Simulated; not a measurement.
Reactions of FGeH₅OSi₂ (`F[Si]1([SiH3])[O][GeH2]1`).

Gas-phase electronic energies from the program, PBE0-D4/def2-TZVP geometries. CCSD(T)/CBS adds triple-zeta CCSD(T) − MP2 to the extrapolated MP2 energy (def2 sets, frozen cores). This one scheme is used for every species, atoms too. DFT in def2-TZVPP. Open shells (•) are unrestricted, without spin–orbit coupling. Spin–orbit coupling would lower the free atoms: a little for F, O, Si; clearly for Ge. def2 core potentials past Kr. Bonds to Ga, Ge, In, Y are less sure, by a few kJ/mol each and by 10 to 20 or more in all where they break to atoms, as the def2 sets lack core-valence functions. Scalar relativity is left out up to krypton. One conformer a species, not always the lowest.

| reaction | PBE0-D4 (kcal/mol) | CCSD/CBS(def2) (kcal/mol) | ωB97M-V (kcal/mol) | CCSD(T)/CBS(def2) (kcal/mol) |
| --- | --- | --- | --- | --- |
| `F[Si]1([SiH3])[O][GeH2]1` + `CS[Si]O` → `CS[Si]O[SiH3]` + `F[SiH]1[O][GeH2]1` | -16.8 | -21.8 | -21.4 | -21.0 |
| `F[Si]1([SiH3])[O][GeH2]1` + `[NH2][In]([OH])[SH]` → `[NH2][In]([SH])[O][SiH3]` + `F[SiH]1[O][GeH2]1` | -20.2 | -25.8 | -25.1 | -24.8 |
| `F[Si]1([SiH3])[O][GeH2]1` + `C[N](C)[Y]([OH])[OH]` → `C[N](C)[Y]([OH])[O][SiH3]` + `F[SiH]1[O][GeH2]1` | -22.3 | -27.4 | -26.6 | -26.4 |
| `F[Si]1([SiH3])[O][GeH2]1` → F• + Ge• + 5 H• + O• + 2 Si• | 759.5 | 762.5 | 768.3 | 775.6 |
| `F[Si]1([SiH3])[O][GeH2]1` → `F[SiH]1[O][GeH2]1` + `[SiH2]` | 62.2 | 55.9 | 55.3 | 57.4 |
| `F[Si]1([SiH3])[O][GeH2]1` + `OC(F)(F)F` → `FC(F)(F)O[SiH3]` + `F[SiH]1[O][GeH2]1` | -14.6 | -20.1 | -19.9 | -19.1 |
| `F[Si]1([SiH3])[O][GeH2]1` + H₂ → `F[SiH]1[O][GeH2]1` + SiH₄ | -1.9 | -5.3 | -5.2 | -3.8 |
| `F[Si]1([SiH3])[O][GeH2]1` + `[SiH3][GaH][SH]` → `[SiH3][S][GaH][SiH3]` + `F[SiH]1[O][GeH2]1` | -11.4 | -13.8 | -13.7 | -13.6 |
| `F[Si]1([SiH3])[O][GeH2]1` + `N[SiH](N)N` → `N[SiH](N)N[SiH3]` + `F[SiH]1[O][GeH2]1` | -9.3 | -12.8 | -13.4 | -12.3 |
| `F[Si]1([SiH3])[O][GeH2]1` → `F[Si@H]1[O][Ge@H]1[SiH3]` | -4.4 | -5.5 | -5.4 | -5.4 |

Largest T1 diagnostic: 0.015, for `[NH2][In]([OH])[SH]`.

Wall times of runs on species here (2 to 17 atoms): PBE0-D4/def2-TZVPP single point (18 runs), 0.05 to 15 s each on 2 to 4 threads, plus one NVIDIA H100 GPU for 2 of the runs; PBE0-D4/def2-TZVP vibrational analysis (12 runs), 0.15 s to 2.5 min each on 2 to 4 threads, plus one NVIDIA H100 GPU for one of the runs. They ran on various AMD EPYC, Arm Neoverse and Intel Xeon processors (where recorded). Some hosts and some GPUs were shared, and the program was a development build.
